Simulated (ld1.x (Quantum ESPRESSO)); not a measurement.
# Zr: ultrasoft pseudisation with PBE, scalar-relativistic reference atom.

- Element: Zr
- Generator: ld1.x (Quantum ESPRESSO) 7.5
- Type: ultrasoft
- Functional: PBE
- Relativity: scalar-relativistic
- Frozen core: [Kr]
- Valence charge: 4
- Reference configuration: 4d3 5s1 5p0
- Partial waves: 5s (bound): rcut 2.95, rcutus 3.70 bohr; 5s channel at 0.65 Ry: rcut 2.95, rcutus 3.70 bohr; 5p (bound, empty): rcut 3.55, rcutus 4.25 bohr; 5p channel at 2.05 Ry: rcut 3.55, rcutus 4.25 bohr; 4d (bound): rcut 1.90, rcutus 2.00 bohr; 4d channel at 0.2 Ry: rcut 1.90, rcutus 2.00 bohr
- Local potential: all-electron potential smoothed inside 2.10 bohr (lloc = -1)
- Core correction: Bessel-smoothed model core inside 1.35 bohr
- Augmentation charge: built from norm-conserving waves at rcut, not smoothed further

Task: Is a potential produced?

Result: No. ld1.x (Quantum ESPRESSO) 7.5 stopped with "run_pseudo: Errors in PS-KS equation": the pseudo-atom solver did not find the valence states with the expected number of nodes, which is the usual sign of a ghost state. Before that it printed "Warning: n=1, l=0 expected 0 nodes, found 1".

The calculation behind this lasted 0.68 s of wall time on one thread (processor not recorded).
